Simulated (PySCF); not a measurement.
Cl₃Sc. Atoms are numbered in the order given.

```xyz
4

Sc     0.0000     0.0000     0.0000
Cl     2.2570     0.0000     0.0000
Cl    -1.1285    -1.9546     0.0000
Cl    -1.1285     1.9546     0.0000
```

Coordinates come from a ωB97X-D3(BJ)/def2-SVP optimisation. The isomer is the one that the SMILES or the coordinates give; other isomers of the formula were not compared.

Level of theory: CAM-B3LYP/def2-TZVPD in PySCF.

Mulliken values depend strongly on the basis, most of all with diffuse functions as here. ESP charges are fitted to the potential on shells at 1.4 to 2.0 van der Waals radii. Atomic charges (e):

```tsv
atom	IAO	meta-Löwdin	Mulliken	ESP fit
Sc1	1.31	___	1.24	0.96
Cl2	-0.44	___	-0.41	-0.32
Cl3	-0.44	___	-0.41	-0.32
Cl4	-0.44	___	-0.41	-0.32
```

Task: Complete the blanks. (The exact figures need the calculation; the answer reports its results.)

Result: 
- Sc1, meta-Löwdin: 1.33
- Cl2, meta-Löwdin: -0.44
- Cl3, meta-Löwdin: -0.44
- Cl4, meta-Löwdin: -0.44
